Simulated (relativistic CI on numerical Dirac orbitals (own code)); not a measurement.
Ions with 53 electrons, Ta20+ to Pa38+

Calculated at this level of theory: Dirac-Coulomb-Breit CI, KLI orbitals optimised for each configuration, a model potential for QED, unscaled Slater integrals (own radial code, finite nucleus).

CI space (outside the closed core [Kr] 4d10): 4f5 5s2, 5s2 5p5, 4f 5s2 5p4, 4f4 5s2 6s, 4f3 5s2 6s2, 4f4 5s 6s2, 4f7. The list is cut by size and lacks configurations that can hold low levels.

Energies above each ion's lowest level, in eV. Levels are followed by their leading LS label, which can pass from one level to another where the coupling changes.

| Ion | 4f7 8S°_7/2 | 4f7 6P°_3/2 | 4f7 6I°_11/2 | 4f7 6I°_15/2 | 4f7 6I°_13/2 |
| --- | --- | --- | --- | --- | --- |
| Ta20+ | 0 | 8.8625 | 9.5342 | 9.6365 | 9.6584 |
| W21+ | 0 | 9.1691 | 9.8764 | 10.009 | 10.027 |
| Re22+ | 0 | 9.4732 | 10.215 | 10.385 | 10.396 |
| Os23+ | 0 | 9.7766 | 10.552 | 10.766 | 10.766 |
| Ir24+ | 0 | 10.081 | 10.886 | 11.152 | 11.137 |
| Pt25+ | 0 | 10.389 | 11.219 | 11.546 | 11.511 |
| Au26+ | 0 | 10.702 | 11.551 | 11.95 | 11.886 |
| Hg27+ | 0 | 11.024 | 11.884 | 12.367 | 12.265 |
| Tl28+ | 0 | 11.358 | 12.219 | 12.798 | 12.647 |
| Pb29+ | 0 | 11.709 | 12.558 | 13.247 | 13.035 |
| Bi30+ | 0 | 12.08 | 12.906 | 13.717 | 13.43 |
| At32+ | 0 | 12.909 | 13.643 | 14.739 | 14.258 |
| Rn33+ | ? | ? | ? | ? | ? |
| Fr34+ | 0 | 13.896 | 14.48 | 15.901 | 15.17 |
| Ra35+ | 0 | 14.468 | 14.954 | 16.548 | 15.676 |
| Ac36+ | 0 | 15.099 | 15.476 | 17.247 | 16.226 |
| Th37+ | 0 | 15.798 | 16.053 | 18.001 | 16.826 |
| Pa38+ | 7.6848 | 16.566 | 16.691 | 18.813 | 17.483 |

Problem. Fill in the row of Rn33+.

Solution. 4f7 8S°_7/2 0, 4f7 6P°_3/2 13.379, 4f7 6I°_11/2 14.046, 4f7 6I°_15/2 15.3, 4f7 6I°_13/2 14.7 (eV).

The lowest level keeps the configuration 4f7 and J = 7/2 throughout.

Between Z = 88 and 91 the energy of 4f7 6P°_3/2 follows a local power law Z^4.0. For orientation: electrostatic splittings inside a shell grow about linearly with the screened charge, excitations that change n as its square, and fine structure as its fourth power; written in Z itself the exponents are larger, since the screened charge grows faster in proportion.

Timing: 18 timed runs behind this needed 0.39 to 0.44 s of wall time each (median 0.41 s), on one thread of Intel Xeon 6975P-C (Granite Rapids). The hosts were shared with other jobs, which can slow a run.
